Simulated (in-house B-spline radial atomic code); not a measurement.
Values are calculated unless marked as measured or tabulated.
From levels and matrix elements to observables: Cm93+

One electron outside the 1s2 core, from an all-electron radial atomic-structure program (B-spline basis): Brueckner orbitals with a screened correlation potential on Dirac-Hartree-Fock, Breit and QED terms for the lowest states, dipole elements in length form with static core polarisation. The core's own polarisability, by RPA, is 5.74e-08 bohr³.

```csv
state,removal energy (cm⁻¹),size of the reduced dipole element to 2s1/2 (a.u.)
2s1/2,294329056,-
3s1/2,125419184,-
2p1/2,291899386,0.03494
2p3/2,250293095,0.05701
3p1/2,124791925,0.02285
3p3/2,112351889,0.02066
```

Use R = 109737.3 cm⁻¹, 1 hartree = 219474.6 cm⁻¹, c = 137.036 and 1 a.u. of rate = 4.1341e16 s⁻¹.

Q: Find the quantum defects of the two s states and predict 4s1/2.

A: With n* = 94 √(R/E): 2s1/2 has n* = 1.8150, δ = 0.1850; 3s1/2 has n* = 2.7805, δ = 0.2195. Ritz's form δ = δ0 + b/n*² gives b = -0.198, δ0 = 0.2452, so with n* ≈ 4 − 0.2195, δ = 0.2313 and E = R × 94²/(4 − 0.2313)² = 68268638 cm⁻¹. The program finds 68540234 cm⁻¹. In so highly charged an ion δ holds relativistic, Breit and QED shifts that Ritz's form doesn't follow, and the higher level lacks the last two.

Q: What are the wavelength, oscillator strength and rate of 2s1/2–2p3/2?

A: ΔE = 44035961 cm⁻¹ = 200.64260 hartree, λ = 0.22709 nm in vacuum. f = (2/3) ΔE D²/(2j + 1 of the lower state) = (2/3) × 200.64260 × 0.05701²/2 = 0.2174. A = (4/3) ΔE³ D²/(c³ (2j' + 1)) = 3.4005e-03 a.u. = 1.406e+14 s⁻¹, a partial lifetime of 7.113e-06 ns.

Cost: the run behind this took 11 s of wall time on one thread (processor not recorded).
